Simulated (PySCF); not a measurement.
PySCF input (M06-L/def2-TZVPD):

```python
from pyscf import gto, scf, dft

mol = gto.M(
    atom='''
    Mg   -0.20932337    0.84865598   -0.01045506
    Cl    1.50564249    0.03693933   -1.35054353
    Cl   -1.35788482   -0.63599061    1.35792357
    ''',
    basis='def2-tzvpd',
    charge=-1,
    spin=1,
    verbose=4,
)

mf = dft.UKS(mol, xc='m06l').density_fit(auxbasis='def2-universal-jkfit')
mf.grids.level = 4
mf.conv_tol = 1e-9
mf.max_cycle = 100
mf.max_memory = 1500
mf.kernel()
if not mf.converged:
    mf = mf.newton()
    mf.kernel(mf.make_rdm1())
for _ in range(2):
    mo, _, stable, _ = mf.stability(return_status=True)
    if stable:
        break
    mf.kernel(mf.make_rdm1(mo, mf.mo_occ))
mf.analyze()
```

End of the output:

```
Extra cycle  E= -1120.67458394389  delta_E= 1.72e-10  |g|= 1.25e-05  |ddm|= 0.000104
converged SCF energy = -1120.67458394389  <S^2> = 0.75229917  2S+1 = 2.0022978
uhf_internal: lowest eigs of H = [0.14961784 0.17405338 0.18477537]
<class 'pyscf.df.df_jk.DFUKS'> wavefunction is stable in the internal stability analysis
**** SCF Summaries ****
Total Energy =                       -1120.674583943886091
Nuclear Repulsion Energy =             131.193221738235167
One-electron Energy =                -1822.364437553544349
Two-electron Energy =                  570.496631871423119
Two-electron Coulomb Energy =          643.791918192535036
DFT Exchange-Correlation Energy =      -73.295286321111945
HOMO-LUMO gap [eV] =                    -0.605051184590816
**** MO energy ****
                             alpha | beta                alpha | beta
MO #1   energy= -100.957252436285  | -100.95677943933   occ= 1 | 1
MO #2   energy= -100.957240904297  | -100.956768400809  occ= 1 | 1
MO #3   energy= -46.4062956378276  | -46.4047522402605  occ= 1 | 1
MO #4   energy= -9.18775688955212  | -9.18747669240791  occ= 1 | 1
MO #5   energy= -9.18774553885063  | -9.18746504359772  occ= 1 | 1
MO #6   energy= -6.89111209747434  | -6.8902596942427   occ= 1 | 1
MO #7   energy= -6.89108910950938  | -6.8902361336088   occ= 1 | 1
MO #8   energy= -6.88945433538818  | -6.88910223538387  occ= 1 | 1
MO #9   energy= -6.88944793774751  | -6.88909598102095  occ= 1 | 1
MO #10  energy= -6.88916247214301  | -6.88868956286368  occ= 1 | 1
MO #11  energy= -6.88915444838888  | -6.88868225339989  occ= 1 | 1
MO #12  energy= -2.92284959086333  | -2.92201418760352  occ= 1 | 1
MO #13  energy= -1.62492775735739  | -1.62311452407294  occ= 1 | 1
MO #14  energy= -1.6217101315673   | -1.61972369801076  occ= 1 | 1
MO #15  energy= -1.62115058139133  | -1.61954435622063  occ= 1 | 1
MO #16  energy= -0.565978944428256 | -0.563587166778012 occ= 1 | 1
MO #17  energy= -0.56307394660829  | -0.560902993903126 occ= 1 | 1
MO #18  energy= -0.153524797494551 | -0.147164434171378 occ= 1 | 1
MO #19  energy= -0.129185151453212 | -0.127130316192483 occ= 1 | 1
MO #20  energy= -0.10981381745147  | -0.108021005010062 occ= 1 | 1
MO #21  energy= -0.10927059623763  | -0.107223123618042 occ= 1 | 1
MO #22  energy= -0.104019145296971 | -0.10307544326806  occ= 1 | 1
MO #23  energy= -0.0989773358936474 | -0.0976886612623798 occ= 1 | 1
MO #24  energy= 0.0226910539779297 | 0.000455832877978679 occ= 1 | 0
MO #25  energy= 0.110119444116028  | 0.0834753068959131 occ= 0 | 0
MO #26  energy= 0.124837939643303  | 0.129962147868232  occ= 0 | 0
MO #27  energy= 0.1293807764243    | 0.142100707354578  occ= 0 | 0
MO #28  energy= 0.140599308825911  | 0.165101230242544  occ= 0 | 0
MO #29  energy= 0.156653085563467  | 0.167080348240243  occ= 0 | 0
MO #30  energy= 0.159200052502173  | 0.176847969306117  occ= 0 | 0
MO #31  energy= 0.178225386035434  | 0.182961051609212  occ= 0 | 0
MO #32  energy= 0.188873593340514  | 0.196022899350651  occ= 0 | 0
MO #33  energy= 0.195859088887148  | 0.209631688319043  occ= 0 | 0
MO #34  energy= 0.204556280568894  | 0.230993229691556  occ= 0 | 0
MO #35  energy= 0.206042936401947  | 0.236110194101091  occ= 0 | 0
MO #36  energy= 0.228482696824101  | 0.25874697511143   occ= 0 | 0
MO #37  energy= 0.251945613569548  | 0.259894562465334  occ= 0 | 0
MO #38  energy= 0.267670688733188  | 0.266381911313459  occ= 0 | 0
MO #39  energy= 0.278673787972636  | 0.277762013821263  occ= 0 | 0
MO #40  energy= 0.290282458336526  | 0.290681610185844  occ= 0 | 0
MO #41  energy= 0.321693756856628  | 0.322164804581556  occ= 0 | 0
MO #42  energy= 0.325055028619627  | 0.326112313935547  occ= 0 | 0
MO #43  energy= 0.359717522624436  | 0.342272070445375  occ= 0 | 0
MO #44  energy= 0.361262352119136  | 0.355335513246462  occ= 0 | 0
MO #45  energy= 0.363965107960269  | 0.357414547656381  occ= 0 | 0
MO #46  energy= 0.374830289216331  | 0.375146231594051  occ= 0 | 0
MO #47  energy= 0.380809801772255  | 0.376677888059766  occ= 0 | 0
MO #48  energy= 0.38233334476679   | 0.383115565213949  occ= 0 | 0
MO #49  energy= 0.409943372551028  | 0.387712697306456  occ= 0 | 0
MO #50  energy= 0.414463451781717  | 0.398028070767916  occ= 0 | 0
MO #51  energy= 0.41729410913996   | 0.400515430221059  occ= 0 | 0
MO #52  energy= 0.422091609455146  | 0.410115323022294  occ= 0 | 0
MO #53  energy= 0.431603389471218  | 0.424704754896794  occ= 0 | 0
MO #54  energy= 0.478015376880251  | 0.457487343926484  occ= 0 | 0
MO #55  energy= 0.522975395077815  | 0.489395303782548  occ= 0 | 0
MO #56  energy= 0.566332930500003  | 0.514030742276015  occ= 0 | 0
MO #57  energy= 0.591055605067311  | 0.586452837208416  occ= 0 | 0
MO #58  energy= 0.652374869574622  | 0.6421995703108    occ= 0 | 0
MO #59  energy= 0.665086363241383  | 0.644344951970039  occ= 0 | 0
MO #60  energy= 0.674395235112486  | 0.660781737119891  occ= 0 | 0
MO #61  energy= 0.706037373174746  | 0.673844557295161  occ= 0 | 0
MO #62  energy= 0.729091014202994  | 0.70327849643466   occ= 0 | 0
MO #63  energy= 0.735797038299542  | 0.719882482944165  occ= 0 | 0
MO #64  energy= 0.760945416689902  | 0.723812807929581  occ= 0 | 0
MO #65  energy= 0.766793702411083  | 0.753336971868946  occ= 0 | 0
MO #66  energy= 0.768089726799289  | 0.759028763848101  occ= 0 | 0
MO #67  energy= 0.781552796658054  | 0.774479903201716  occ= 0 | 0
MO #68  energy= 0.79072089074842   | 0.787004176437394  occ= 0 | 0
MO #69  energy= 0.79705904727542   | 0.787149738906055  occ= 0 | 0
MO #70  energy= 0.812425145538213  | 0.795105499432317  occ= 0 | 0
MO #71  energy= 0.830708890928817  | 0.817637820027423  occ= 0 | 0
MO #72  energy= 0.834329571134558  | 0.826846738992008  occ= 0 | 0
MO #73  energy= 0.855846821650625  | 0.828676466888685  occ= 0 | 0
MO #74  energy= 0.887201344714916  | 0.879331592128107  occ= 0 | 0
MO #75  energy= 0.904335709065705  | 0.883586125459021  occ= 0 | 0
MO #76  energy= 0.907926595057724  | 0.897977237598774  occ= 0 | 0
MO #77  energy= 1.00357186365248   | 0.971969970940684  occ= 0 | 0
MO #78  energy= 1.04807183473352   | 1.03872055230155   occ= 0 | 0
MO #79  energy= 1.30547137195745   | 1.29343389090654   occ= 0 | 0
MO #80  energy= 1.32745788147672   | 1.31971295453869   occ= 0 | 0
MO #81  energy= 2.00533172270089   | 1.89550653690642   occ= 0 | 0
MO #82  energy= 2.06901260853184   | 1.93340748474075   occ= 0 | 0
MO #83  energy= 2.16707740524847   | 2.14390502173862   occ= 0 | 0
MO #84  energy= 2.16893075922446   | 2.1668948893007    occ= 0 | 0
MO #85  energy= 2.17409326013936   | 2.1740095693596    occ= 0 | 0
MO #86  energy= 2.17706662935781   | 2.17713069782474   occ= 0 | 0
MO #87  energy= 2.18190242820262   | 2.17822352180884   occ= 0 | 0
MO #88  energy= 2.21618710436315   | 2.20087603793925   occ= 0 | 0
MO #89  energy= 2.21729074518058   | 2.21702663258638   occ= 0 | 0
MO #90  energy= 2.22417719043133   | 2.22426642900089   occ= 0 | 0
MO #91  energy= 2.23787717372663   | 2.23953625089794   occ= 0 | 0
MO #92  energy= 2.26870535608232   | 2.27091809894563   occ= 0 | 0
MO #93  energy= 2.27980106969714   | 2.27142582819036   occ= 0 | 0
MO #94  energy= 2.31498274909572   | 2.3175360831568    occ= 0 | 0
MO #95  energy= 2.3155662175386    | 2.31796022272462   occ= 0 | 0
MO #96  energy= 2.32220148061021   | 2.32348365807721   occ= 0 | 0
MO #97  energy= 2.32232782577549   | 2.32381434028979   occ= 0 | 0
MO #98  energy= 2.32235685150388   | 2.32384705166083   occ= 0 | 0
MO #99  energy= 2.32239594680716   | 2.32394531111727   occ= 0 | 0
MO #100 energy= 2.32279567824763   | 2.32589194900501   occ= 0 | 0
MO #101 energy= 2.32747643026717   | 2.32967085237189   occ= 0 | 0
MO #102 energy= 2.35139472047524   | 2.34762368488086   occ= 0 | 0
MO #103 energy= 2.36775975499159   | 2.36990463082272   occ= 0 | 0
MO #104 energy= 2.37597587704307   | 2.37103728857737   occ= 0 | 0
[...]
```
